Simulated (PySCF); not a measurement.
NS (SMILES [N]=S), doublet, at a GFN2-xTB geometry, with bond 2-1 at 1.25 times its length.

The PySCF input:
```python
from pyscf import gto, scf, dft

mol = gto.Mole()
mol.atom = '''
    N    -0.00000000   -0.00000000   -1.01802837
    S     0.00000000    0.00000000    0.81124135
'''
mol.basis = '6-31g**'
mol.spin = 1
mol.verbose = 5
mol.build()

mf = dft.UKS(mol)
mf.xc = 'pbe0'
mf.kernel()
mo_i, mo_e, stable_i, stable_e = mf.stability(internal=True, external=False, return_status=True, nroots=6, tol=1e-6)
print('internally stable:', stable_i, ' externally stable:', stable_e)
if not stable_i:
    umf = mf.copy()
    umf.scf_summary = {}
    umf.kernel(umf.make_rdm1(mo_i, mf.mo_occ))
mf.analyze()
```

What does the first SCF of this run, before the stability analysis, give for the total energy, HOMO energy, number of basis functions, <S^2>?


The total energy comes out as -452.570742 Ha and the HOMO energy is -7.47 eV. The number of basis functions comes out as 32. The <S^2> is 0.840.

These values belong to the first solution, which the stability analysis finds internally unstable. Following the instability leads to a lower, more spin-contaminated solution at -452.57979 Ha, with <S^2> = 1.228.
